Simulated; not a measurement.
Isolated molecules relaxed with PBE0-D4/def2-TZVP; ΔE leaves out vibrations. CCSD(T)/CBS is the MP2 limit (def2-TZVPP, def2-QZVPP) plus CCSD(T) − MP2 in def2-TZVPP, frozen cores. Functionals use def2-TZVPP. For Ge outer-core shells are correlated without core-valence functions, which leaves a few kJ/mol of doubt a bond. Scalar relativity is left out up to krypton. One conformer a species, not always the lowest.

Consider the isomerisation: `C=[CH][GeH]([OH])[SH]` → `CC(=S)[O][GeH3]`.

Problem. Is it downhill or uphill in electronic energy at CCSD(T)/CBS, and by how much? (Best estimate.)

Solution. The program gave: Uphill: ΔE = +26.6 kcal/mol.

Problem. What do these levels give: r2SCAN-D4, PBE0-D4, BHLYP-D4, B2PLYP, PBE, PBE0, r2SCAN0, BHLYP, RPA@PBE/def2-TZVPP, MP2/def2-TZVPP, MP2/def2-QZVPP, MP2/CBS(def2)? (An estimate is asked.)

Solution. Computed: r2SCAN-D4 21.8, PBE0-D4 22.9, BHLYP-D4 25.1, B2PLYP 23.8, PBE 20.7, PBE0 23.0, r2SCAN0 23.7, BHLYP 24.8, RPA@PBE/def2-TZVPP 24.0, MP2/def2-TZVPP 26.4, MP2/def2-QZVPP 26.4, MP2/CBS(def2) 26.8 kcal/mol.

Largest T1 diagnostic among the species: 0.015.

At CCSD(T), def2-SVP lies −7.5 kcal/mol from the extrapolated value and def2-TZVPP −0.5 kcal/mol. From r2SCAN to r2SCAN0 (25 % exact exchange), in def2-TZVPP and without D4, ΔE moves by +1.9 kcal/mol. Leaving LDA and LC-ωPBE aside and taking each functional with its dispersion term where it has one, the values, not all of them listed here, spread over 5.0 kcal/mol, from revPBE-D4 to BHLYP-D4. LDA lies −4.0 kcal/mol from PBE without D4.

Wall times of runs on species here (11 atoms): revPBE-D4/def2-TZVPP single point (2 runs), 0.95 to 2.9 s each; PBE-D4/def2-TZVPP single point (2 runs), 1.2 to 12 s each; MP2/def2-QZVPP single point (2 runs), 12 to 69 s each; CCSD(T)/def2-TZVPP single point (2 runs), 92 s to 7.3 min each. They ran on 4 threads of AMD EPYC 9R45 or Intel Xeon at 2.5 GHz (where recorded). Some hosts were shared, and the program was a development build.
